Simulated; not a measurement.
Reactions of `C=CCN`.

Computed with an electronic-structure code on PBE0-D4/def2-TZVP structures; ΔE is electronic, products minus reactants. CBS: MP2 limit from def2 TZ/QZ plus the TZ coupled-cluster correction, frozen cores. This one scheme is used for every species, atoms too. Functionals use def2-TZVPP. B3LYP here is the variant with VWN-RPA as its local correlation; programs differ in this. No spin–orbit coupling; open shells (•) take unrestricted orbitals. Spin–orbit coupling would lower the free atoms: a little for C. Each species was taken in one conformer, which may not be the lowest.

```
                                                     reaction  ωB97X-V (kcal/mol)  B3LYP-D4 (kcal/mol)
                    `C=CCN` + `O[SiH3]` → `C=CCO[SiH3]` + NH₃                 0.8                  0.1
`C=CCN` + `[SiH3]N[SiH2]Cl` → `C=CN([SiH3])[SiH2]Cl` + CH₃NH₂                 5.6                  4.7
                                   `C=CCN` → 3 C• + 7 H• + N•              1025.3               1028.4
                                          `C=CCN` → `C/C=N/C`                -7.3                 -7.5
                                            `C=CCN` → `C=CNC`                -1.1                 -2.3
               `C=CCN` + `F[C](F)F`• → `C=CC[NH]`• + `FC(F)F`                -6.8                 -6.6
                  `C=CCN` + `CC(F)S` → `C=CC(C)(F)S` + CH₃NH₂                -3.0                 -3.0
                                   `C=CCN` → H• + `C=CC[NH]`•               104.8                103.8
                  `C=CCN` + `N[SiH2]N` → `NCN[SiH2]N` + `C=C`                 5.4                  5.0
                              `C=CCN` + H• → `C=CC[NH]`• + H₂                -2.9                 -6.5
```

Q: Give the CCSD(T)/CBS values in the same order. (Estimate.)

A: The calculation gave: 1.2, 6.4, 1023.7, -5.4, 0.7, -6.5, -3.3, 107.9, 6.1, -2.2 kcal/mol.

Largest T1 diagnostic: 0.015, for `C=CC[NH]`•.

Wall times of runs on species here (2 to 14 atoms): PBE0-D4/def2-TZVPP single point (18 runs), 0.05 to 7 s each on 2 to 4 threads, plus one NVIDIA H100 GPU for 2 of the runs; PBE0-D4/def2-TZVP vibrational analysis (15 runs), 0.15 s to 4.3 min each on 2 to 4 threads. They ran on various AMD EPYC, Arm Neoverse and Intel Xeon processors (where recorded). Some hosts and some GPUs were shared, so the times are rough. The program was a development build.
